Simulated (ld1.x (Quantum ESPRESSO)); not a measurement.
PBE RRKJ dataset for Cs (Z = 55), scalar-relativistic all-electron reference.

| Quantity | Value |
| --- | --- |
| Element | Cs |
| Generator | ld1.x (Quantum ESPRESSO) 7.5 |
| Type | norm-conserving RRKJ (Kleinman–Bylander form) |
| Functional | PBE |
| Relativity | scalar-relativistic |
| Frozen core | [Xe] |
| Valence charge | 1 |
| Reference configuration | 5d0 6s1 6p0 |
| Partial waves | 6s (bound): rc 3.20 bohr; 6p (bound, empty): rc 4.00 bohr; 5d (bound, empty): rc 4.20 bohr |
| Local potential | the d channel |
| Core correction | a·sin(br)/r model core inside 2.00 bohr |

All-electron outer shells of the reference configuration (PBE, scalar-relativistic, ld1.x):

```
shell  level (eV)  outermost node (bohr)  outermost maximum (bohr)
   5s      -26.73                   0.82                      1.54
   5p      -13.52                   0.89                      1.79
   6s       -2.09                   2.11                      4.80
   6p       -0.74                   2.61                      6.72
   5d       -0.38                   1.06                      3.51
```

Task: Is a potential produced?

Result: No. ld1.x (Quantum ESPRESSO) 7.5 stopped with "compute_chi: n is too large": the Bessel-function wave could not be built (negative determinant in compute_phi), and the routine for χ then failed on it.

The run behind this lasted 1.2 s of wall time on one thread (processor not recorded).
